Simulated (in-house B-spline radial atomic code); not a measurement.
A run on Ru- that did not converge. Method: scalar-relativistic (X2C) LC-wPBE, spin-polarised, spherical fractional occupations, Fermi nucleus of rms radius 4.4809 fm; computed with a B-spline radial code for spherical atoms.

Command:
```bash
python run_scf.py task.json out
```
Settings (nuclear radius in fm, mass in u):
```
Z                44
configuration    [Kr] 4d7 5s2
hamiltonian      x2c
method           lc_wpbe
spin_polarised   True
nucleus          fermi
rms_radius       4.4809
atomic_mass      101.90434
speed_of_light   137.035999084
```

First and last ten iterations of the last attempt (damped for 15 steps, keeping 80 % of the old Fock matrix, then DIIS):
```
 iter        energy (Eh)    residual
    1       -4523.208814    4.40e-01
    2       -4524.295995    3.29e-01
    3       -4526.981896    2.24e-01
    4       -4528.386740    1.42e-01
    5       -4529.100773    9.65e-02
    6       -4529.451544    6.42e-02
    7       -4529.617764    4.64e-02
    8       -4529.694480    3.54e-02
    9       -4529.730178    2.67e-02
   10       -4529.296897    5.41e-02
  111       -4529.286320    5.17e-02
  112       -4529.280895    5.17e-02
  113       -4529.281158    5.20e-02
  114       -4529.300587    5.10e-02
  115       -4529.311678    5.01e-02
  116       -4529.307664    5.04e-02
  117       -4529.266130    5.28e-02
  118       -4529.256880    5.31e-02
  119       -4529.253166    5.32e-02
  120       -4529.737922    1.65e-02
 not converged after 120 iterations
```

The smallest residual met was 1.6e-02; the threshold is about 4e-07. No energy from this run should be used.Radii and densities under X2C are those of the two-component orbitals, without the picture-change correction, which makes inner s shells of heavy atoms about 5 % too small.

Run time: the calculation behind this lasted 15 s of wall time on one thread (processor not recorded).
